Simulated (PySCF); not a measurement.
Identify the unknown among the candidates.

All candidates are C5H8F2O.

* Polarisability: 62.2 au [CAM-B3LYP/def2-SVPD]
* Triplet: lowest triplet excitation (Tamm–Dancoff): 8.83 eV [TDA CAM-B3LYP/def2-SVPD]
* Dipole: 3.88 D [CAM-B3LYP/def2-SVPD]
* Rotational structure: rotational constants A, B, C: 3.371, 1.769, 1.581 GHz [GFN2-xTB]
* UV, first state: lowest singlet excitation: 9.01 eV (138 nm, f = 0.013) [TDDFT CAM-B3LYP/def2-SVPD]
* UV, strongest line: among the 8 lowest singlet transitions: S6 at 9.96 eV (124 nm, f = 0.047) [TDDFT CAM-B3LYP/def2-SVPD]

The electronic properties come from PySCF, for the isolated species, density fitting. Levels stand in brackets. Geometry: GFN2-xTB, one conformer, isolated molecule.

**Question.** Which candidate is it?
A. `FCO[C@@H]1CC[C@H]1F`
B. `C=C[C@H](CF)OCF`
C. `C[C@@]1(F)CC[C@H](F)O1`

**Answer.** C. It is `C[C@@]1(F)CC[C@H](F)O1`. Numbering: `[CH3:1][C@@:2]1([F:3])[CH2:4][CH2:5][C@H:6]([F:7])[O:8]1`. Its formula, C5H8F2O, gives 1 degree of unsaturation: 1 ring and 0 π bonds in the structure found. The optimised geometry has point group C1 and is an asymmetric top.

The others, at the same levels:
- `FCO[C@@H]1CC[C@H]1F` fails: its computed lowest singlet excitation is 8.04 eV (154 nm, f = 0.007) (against 9.01 eV), lowest triplet excitation (Tamm–Dancoff) is 7.78 eV (against 8.83 eV) and strongest line among the 8 lowest singlet transitions is S3 at 8.48 eV (146 nm, f = 0.037) (against S6 at 9.96 eV).
- `C=C[C@H](CF)OCF` fails: its computed lowest singlet excitation is 7.44 eV (167 nm, f = 0.297) (against 9.01 eV), lowest triplet excitation (Tamm–Dancoff) is 4.49 eV (against 8.83 eV) and static isotropic polarisability is 67.8 au (against 62.2 au).

Each candidate is one conformer, not necessarily the lowest. The conformers computed, where there is a choice (atom-mapped SMILES and torsion angles):
- `[F:1][CH2:2][O:3][C@@H:4]1[CH2:5][CH2:6][C@H:7]1[F:8]`: F1–C2–O3–C4 72°, C2–O3–C4–C5 -178°
- `[CH2:1]=[CH:2][C@H:3]([CH2:4][F:5])[O:6][CH2:7][F:8]`: C1–C2–C3–C4 -100°, C2–C3–C4–F5 66°, C2–C3–O6–C7 -155°, C3–O6–C7–F8 -75°

The conformers of `C[C@@]1(F)CC[C@H](F)O1` aren't listed.

Time and hardware: 3 timed runs behind this (TDDFT CAM-B3LYP/def2-SVPD; inputs of 16 atoms) took 33 s to 2.6 min of wall time each, on one thread of Arm Neoverse N1 or Intel Xeon at 2.5 GHz (where recorded). Some hosts were shared with other jobs.
